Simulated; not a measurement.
Correlation energies from several functionals, in hartree. Species: H 1s1; Ar [Ar]; Mc [Rn] 5f14 6d10 7s2 7p3; Xe [Xe]. Method: non-relativistic Kohn-Sham, r2SCAN, spin-polarised, spherical densities, point nucleus; meta-GGA in the generalised Kohn-Sham scheme; computed with a radial shooting solver on a logarithmic mesh with Libxc functionals. Every spin shell is full or empty, so the densities are truly spherical. Functionals are evaluated on that one density, not self-consistently.

| functional | H | Ar | Mc | Xe |
|---|---|---|---|---|
| PW92 | -0.022090 | -1.4244 | -12.517 | -5.1786 |
| PZ | -0.022232 | -1.4225 | -12.534 | -5.1792 |
| Wigner | 0 | -0.93022 | -6.1781 | -2.8819 |
| Chachiyo | -0.022113 | -1.3986 | -12.395 | -5.1112 |
| PBEsol | -0.0077917 | -0.81843 | -8.4614 | -3.2967 |
| LYP | 0 | -0.75121 | -6.3898 | -2.7451 |
| P86 | -0.0024891 | -0.80136 | -8.5179 | -3.3098 |
| PW91 | -0.0064440 | -0.77019 | -8.1384 | -3.1492 |
| AM05 | -0.019313 | -1.2945 | -11.885 | -4.8293 |
| OP (B88) | 0 | -0.72632 | -6.3050 | -2.6663 |
| revTPSS | 0 | -0.72755 | -7.6651 | -2.9562 |
| SCAN | 0 | -0.69140 | -7.6641 | -2.9039 |
| r2SCAN | 0 | -0.69787 | -7.6660 | -2.9218 |

Timing: 4 timed runs behind this took 0.05 to 0.31 s of wall time each, on one thread (processor not recorded).
